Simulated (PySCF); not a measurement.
Ionisation energy of Md⁷⁹⁺ by level of theory

Md⁷⁹⁺ [Ar] 3d4 (5D) → Md⁸⁰⁺ [Ar] 3d3 (4F), as a difference of total energies. Calculation: PySCF 2.14, in an uncontracted even-tempered set (16 s from 29 bohr⁻², ratio 2.5; 13 p from 37 bohr⁻², ratio 2.5; 7 d from 37 bohr⁻², ratio 2.5; 4 f from 130 bohr⁻², ratio 2.7; 3 g from 200 bohr⁻², ratio 2.7); scalar relativity by spin-free X2C-1e. Correlated levels: outer shells: [Ne] frozen; virtual orbitals above 40 to 60 times the deepest correlated orbital energy dropped. The calculations carry no spin-orbit coupling.

| method | ionisation energy (eV) |
| --- | --- |
| UHF | 10768.1 |
| LDA | 10764.5 |
| PBE | 10763.5 |
| PBE0 | 10765.1 |
| r2SCAN | 10763.7 |
| B97-3 | 10765.6 |
| M06-L | 10767.1 |
| MP2 (outer shells) | 10768.6 |
| SCS-MP2 (outer shells) | 10768.0 |

Spin-orbit coupling is strong in these open shells (close to jj coupling). The scalar numbers leave it out and a first-order estimate fails, so it can dominate the gap to the real levels.

Breit and QED terms and the two-electron picture change are absent.

For comparison: 10930 ± 140 eV (theoretical estimate listed by NIST; NIST Atomic Spectra Database, ionization energies).
